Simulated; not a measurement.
Consider the cleavage of the Al–Si bond: `C[Si](C)(C)[AlH2]` + `C=C[SiH2]S` → `C=C[SiH2][S][AlH2]` + `C[SiH](C)C`.

Gas-phase electronic energies from the program, PBE0-D4/def2-TZVP geometries. CBS: MP2 limit from def2 TZ/QZ plus the TZ coupled-cluster correction, frozen cores. DFT in def2-TZVPP. One conformer a species, not always the lowest.

Q: Is it downhill or uphill in electronic energy at CCSD(T)/CBS, and by how much? (An estimate is asked.)

A: Computed: Downhill: ΔE = -143.3 kJ/mol.

Q: What do these levels give: PBE0-D4, ωB97X-V, ωB97M-V, B2PLYP, PBE0, HF/def2-TZVPP, CCSD/def2-TZVPP, CCSD(T)/def2-TZVPP, HF/def2-QZVPP, MP2/def2-QZVPP, SCS-MP2/def2-QZVPP, CCSD/CBS(def2)? (An estimate is asked.)

A: the program gave: PBE0-D4 -134.5, ωB97X-V -139.7, ωB97M-V -147.2, B2PLYP -141.8, PBE0 -132.6, HF/def2-TZVPP -145.8, CCSD/def2-TZVPP -139.3, CCSD(T)/def2-TZVPP -139.7, HF/def2-QZVPP -146.1, MP2/def2-QZVPP -152.8, SCS-MP2/def2-QZVPP -148.7, CCSD/CBS(def2) -142.9 kJ/mol.

Largest T1 diagnostic among the species: 0.012.

From PBE to PBE0 (25 % exact exchange), in def2-TZVPP and without D4, ΔE moves by −5.9 kJ/mol. The D4 term adds −4.1 kJ/mol with B3LYP and −1.9 kJ/mol with PBE0; it sums over pairs of atoms, weighted by their polarisabilities, and B3LYP, whose exchange is more repulsive, gets the larger term.

B3LYP here is the variant with VWN-RPA as its local correlation; programs differ in this.

Wall-clock times of runs on species here (10 to 16 atoms): PBE0-D4/def2-TZVPP single point (4 runs), 4.4 to 6 s each; B97M-V/def2-TZVPP single point (3 runs), 15 to 16 s each; PBE0-D4/def2-TZVP relaxation (4 runs), 29 to 72 s each; PBE0-D4/def2-TZVP vibrational analysis (3 runs), 3.6 to 5.8 min each. They ran on 2 to 4 threads of Arm Neoverse V1 or Arm Neoverse V2 (where recorded). Some hosts were shared, so the times are rough. The program was a development build.
